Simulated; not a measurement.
Consider the formal exchange of groups at a C–F bond: `FC1=C(F)N1` + SiH₄ → `FC1=C([SiH3])N1` + H–F.

Calculated with an electronic-structure code (gas phase, PBE0-D4/def2-TZVP geometries, no zero-point term in ΔE). CCSD(T)/CBS is the MP2 limit (def2-TZVPP, def2-QZVPP) plus CCSD(T) − MP2 in def2-TZVPP, frozen cores. This one scheme is used for every species. Functionals use def2-TZVPP. HSE06 is defined as in plane-wave codes.

| level | ΔE (kcal/mol) | difference from CCSD(T)/CBS |
| --- | --- | --- |
| LDA (SPW92) | -33.6 | 7.4 |
| r2SCAN-D4 | -38.3 | 2.7 |
| B97M-V | -37.6 | 3.4 |
| HSE06-D4 | -37.0 | 4.0 |
| BHLYP-D4 | -38.3 | 2.7 |
| ωB97X-V | -35.1 | 5.9 |
| B2PLYP | -38.7 | 2.3 |
| r2SCAN | -38.0 | 3.0 |
| LC-ωPBE | -33.9 | 7.1 |
| RPA@PBE/def2-TZVPP | -37.0 | 4.0 |
| HF/def2-TZVPP | -36.3 | 4.7 |
| CCSD(T)/def2-TZVPP | -39.2 | 1.8 |
| MP2/def2-QZVPP | -43.8 | -2.8 |
| HF/CBS(def2) | -36.4 | 4.6 |
| MP2/CBS(def2) | -44.5 | -3.5 |
| CCSD/CBS(def2) | -40.3 | 0.7 |
| CCSD(T)/CBS | -41.0 | 0 |

Largest T1 diagnostic among the species: 0.014.

From BLYP to BHLYP (50 % exact exchange), in def2-TZVPP and without D4, ΔE moves by −1.7 kcal/mol. In def2-TZVPP, CCSD(T) changes the Hartree–Fock value by −2.8 kcal/mol (the triples alone add −0.7 kcal/mol) and MP2 changes it by −6.4 kcal/mol.

CCSD(T)/CBS has its own doubt, a few kJ/mol and more with outer-core shells, so smaller differences from it don't rank the levels.

Wall-clock times of runs on species here (2 to 9 atoms): PBE0-D4/def2-TZVPP single point (4 runs), 0.15 to 3.7 s each; r2SCAN-D4/def2-TZVPP single point (4 runs), 0.5 to 7 s each; PBE0-D4/def2-TZVP relaxation (4 runs), 0.76 to 69 s each; PBE0-D4/def2-TZVP vibrational analysis (4 runs), 1.2 s to 3 min each. They ran on 2 threads of Arm Neoverse N1 or Arm Neoverse V1 (where recorded). Some hosts were shared, and the program was a development build.
